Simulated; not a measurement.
Results of a calculation; reference values are marked as such.
Task: The plutonium ion Pu7+ is in [Rn] 5f1. Level of theory: scalar-relativistic Kohn-Sham, PBEsol, spin-polarised, spherical densities, finite nucleus; Fermi nuclear charge, rms radius of each element as measured or else 0.836 A^(1/3) + 0.57 fm (a radial shooting solver on a logarithmic mesh with Libxc functionals). Open shells are filled with parallel spins first. One electron is removed from 5f, 6p, 5d, 6s in turn, with full relaxation. Which removal costs least, and what does each cost?

Result: 5f 104.35 eV; 6p 111.82 eV; 6s 145.36 eV; 5d 216.75 eV. The 5f electron leaves first.

Timing: 5 timed runs behind this took 0.31 to 0.32 s of wall time each (median 0.32 s), on one thread (processor not recorded).
